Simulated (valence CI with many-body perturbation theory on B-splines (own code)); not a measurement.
Th84+: electric-dipole lines

Computed by relativistic CI+MBPT: four valence electrons over a frozen Dirac-Fock core [He], radial functions for each j: 11 s, 11 p, 10 d, 8 f, 5 g, 2 h, with the one-electron correlation potential Σ1 (screened to all orders), the two-electron term Σ2, the three-electron term Σ3, Breit, model QED; selected single and double excitations, second order for the rest, scaled by the run's own slope (own B-spline code, finite nucleus).

The last digits are not significant, and no measured levels were compared; by estimate large intervals hold to a few tenths of a per cent, small ones and those within an open d or f shell to about a per cent. Among the levels kept, up to 1000 cm⁻¹ of a level comes from second order outside the variational space, and about a tenth of that is noise between levels of different J, which matters for small intervals.

Lines 151 to 200 of 573 in falling wavelength, among levels below 1789.0 Ry, chosen from the strongest by gf and those to the six lowest levels. Wavelengths and rates use the calculated energies. Electric multipoles are in the length gauge, E1 and E2 with the static RPA response of the core. Weak lines are less certain than strong ones. Lines between different terms over intervals too small for the method are left out, as are lines whose strength nearly cancels.

Levels are named by their leading jj configuration (3d3/2^4 stands for four electrons in 3d with j = 3/2), which in mixed levels can hold well under half, so a name can repeat and another be missing. Letters in brackets count levels of one name in rising energy.

```csv
λ vac (Å),Upper,Lower,A (s⁻¹),log gf,Branch %
10.28,(2s^2 2p1/2 3p3/2) J=2,(2s^2 2p1/2 3s) J=1,1.13e+13,-0.05,50.5
10.28,(2s 2p1/2 2p3/2 3p3/2) J=1 [a],(2s 2p1/2 2p3/2 3s) J=2 [a],2.02e+12,-1.02,0.3
10.27,(2s^2 2p1/2 3p3/2) J=1,(2s^2 2p1/2 3s) J=1,3.92e+12,-0.73,22.1
10.27,(2s 2p1/2 2p3/2 3p3/2) J=1 [c],(2s 2p1/2 2p3/2 3s) J=1 [c],4.79e+12,-0.64,0.8
10.27,(2s 2p1/2 2p3/2 3p3/2) J=0 [a],(2s 2p1/2 2p3/2 3s) J=1 [a],9.85e+12,-0.81,1.0
10.25,(2p1/2^2 2p3/2 3p3/2) J=2,(2p1/2^2 2p3/2 3s) J=1,5.51e+12,-0.36,0.5
10.24,(2s^2 2p1/2 3p3/2) J=1,(2s^2 2p1/2 3s) J=0,7.76e+12,-0.44,43.8
10.23,(2s 2p1/2 2p3/2 3p3/2) J=2 [b],(2s 2p1/2 2p3/2 3s) J=3,2.37e+12,-0.73,0.4
10.23,(2s 2p1/2 2p3/2 3p3/2) J=0 [b],(2s 2p1/2 2p3/2 3s) J=1 [b],8.84e+12,-0.86,6.7
10.20,(2s 2p1/2^2 3p3/2) J=2,(2s 2p1/2^2 3s) J=1,1.02e+13,-0.10,2.7
10.19,(2s 2p1/2 2p3/2 3p3/2) J=2 [d],(2s 2p1/2 2p3/2 3s) J=1 [b],6.69e+12,-0.28,1.2
10.18,(2s^2 2p3/2 3p3/2) J=2,(2s^2 2p3/2 3s) J=1,6.05e+12,-0.33,18.3
10.17,(2s 2p1/2 2p3/2 3p3/2) J=1 [c],(2s 2p1/2 2p3/2 3s) J=0,5.10e+12,-0.62,0.8
10.16,(2s 2p1/2^2 3p3/2) J=1,(2s 2p1/2^2 3s) J=1,4.04e+12,-0.73,0.4
10.14,(2p1/2^2 2p3/2 3p3/2) J=2,(2p1/2^2 2p3/2 3s) J=2,5.51e+12,-0.37,0.5
10.12,(2s 2p1/2 2p3/2 3p3/2) J=2 [a],(2s 2p1/2 2p3/2 3s) J=2 [a],4.67e+12,-0.45,0.7
10.11,(2s 2p1/2 2p3/2 3p3/2) J=3 [b],(2s 2p1/2 2p3/2 3s) J=3,6.32e+12,-0.17,0.8
10.10,(2s 2p1/2 2p3/2 3p3/2) J=1 [d],(2s 2p1/2 2p3/2 3s) J=0,2.03e+12,-1.03,0.8
10.10,(2s 2p1/2 2p3/2 3p3/2) J=1 [d],(2s 2p1/2 2p3/2 3s) J=1 [b],7.03e+12,-0.49,2.9
10.09,(2s^2 2p3/2 3d5/2) J=4,(2s 2p1/2 2p3/2 3s) J=3,1.02e+12,-0.85,23.4
10.08,(2s^2 2p3/2 3p3/2) J=2,(2s^2 2p3/2 3s) J=2,6.01e+12,-0.34,18.2
10.02,(2s 2p1/2 2p3/2 3d3/2) J=1 [b],(2s 2p1/2 2p3/2 3p1/2) J=2 [a],1.38e+12,-1.20,0.0
9.967,(2p1/2^2 2p3/2 3p3/2) J=0,(2p1/2^2 2p3/2 3s) J=1,1.24e+13,-0.73,1.5
9.888,(2s 2p1/2 2p3/2 3p3/2) J=2 [b],(2s 2p1/2 2p3/2 3s) J=2 [a],1.46e+12,-0.97,0.2
9.881,(2s^2 2p3/2 3p3/2) J=0,(2s^2 2p3/2 3s) J=1,1.32e+13,-0.72,31.9
9.762,(2s 2p1/2 2p3/2 3p3/2) J=3 [c],(2s 2p1/2 2p3/2 3s) J=2 [b],1.45e+12,-0.84,0.2
9.514,(2s 2p1/2 2p3/2 3p3/2) J=1 [d],(2s 2p1/2 2p3/2 3s) J=2 [b],2.14e+12,-1.06,0.9
3.997,(2s^2 2p3/2^2) J=2,(2s 2p1/2^2 2p3/2) J=1,2.53e+11,-2.52,26.7
3.891,(2s^2 2p3/2^2) J=0,(2s 2p1/2^2 2p3/2) J=1,5.65e+11,-2.89,56.2
3.853,(2s^2 2p3/2^2) J=2,(2s 2p1/2^2 2p3/2) J=2,2.78e+11,-2.51,29.3
3.136,(2s 2p1/2 2p3/2^2) J=2 [a],(2s^2 2p1/2 2p3/2) J=2,2.79e+11,-2.69,1.2
3.123,(2s 2p1/2 2p3/2^2) J=2 [a],(2s^2 2p1/2 2p3/2) J=1,2.25e+13,-0.78,97.2
3.100,(2s 2p1/2 2p3/2^2) J=3,(2s^2 2p1/2 2p3/2) J=2,2.18e+13,-0.66,99.6
3.094,(2s 2p1/2 2p3/2 3p3/2) J=1 [b],(2s^2 2p1/2 3p3/2) J=2,1.19e+13,-1.29,1.1
3.062,(2s 2p3/2^3) J=2,(2s^2 2p3/2^2) J=2,6.98e+13,-0.31,98.6
3.061,(2p1/2 2p3/2^3) J=1,(2s 2p1/2 2p3/2^2) J=1 [b],2.32e+13,-1.01,10.8
3.059,(2p1/2^2 2p3/2^2) J=2,(2s 2p1/2^2 2p3/2) J=1,6.66e+13,-0.33,48.1
3.056,(2p1/2 2p3/2^3) J=1,(2s 2p1/2 2p3/2^2) J=2 [b],1.93e+13,-1.09,9.0
3.052,(2p1/2 2p3/2^3) J=1,(2s 2p1/2 2p3/2^2) J=1 [a],1.04e+14,-0.36,48.4
3.048,(2p1/2 2p3/2^3) J=2,(2s 2p1/2 2p3/2^2) J=1 [b],2.69e+13,-0.73,12.8
3.043,(2p1/2 2p3/2^3) J=2,(2s 2p1/2 2p3/2^2) J=2 [b],1.28e+14,-0.05,60.8
3.043,(2p1/2^2 2p3/2 3s) J=1,(2s 2p1/2^2 3s) J=0,4.82e+13,-0.70,5.8
3.040,(2s 2p1/2 2p3/2 3p3/2) J=2 [c],(2s^2 2p1/2 3p3/2) J=1,8.62e+13,-0.22,12.1
3.040,(2s 2p1/2 2p3/2 3d5/2) J=4 [c],(2s^2 2p1/2 3d5/2) J=3,7.72e+13,-0.02,6.0
3.040,(2s 2p1/2 2p3/2 3d5/2) J=3 [c],(2s^2 2p1/2 3d5/2) J=2,7.80e+13,-0.12,8.0
3.039,(2p1/2 2p3/2^3) J=2,(2s 2p1/2 2p3/2^2) J=1 [a],1.93e+13,-0.87,9.2
3.039,(2p1/2^2 2p3/2 3p3/2) J=1,(2s 2p1/2^2 3p3/2) J=1,5.73e+13,-0.62,5.9
3.039,(2s 2p3/2^3) J=1,(2s^2 2p3/2^2) J=0,4.55e+13,-0.72,26.4
3.038,(2p3/2^4) J=0,(2s 2p3/2^3) J=1,2.83e+14,-0.41,99.5
3.038,(2p1/2^2 2p3/2 3d5/2) J=2,(2s 2p1/2^2 3d5/2) J=2,5.19e+13,-0.45,2.0
```

Time and hardware: the calculation behind this took 1.7 min on one thread of Arm Neoverse V1. The host was shared with other jobs.
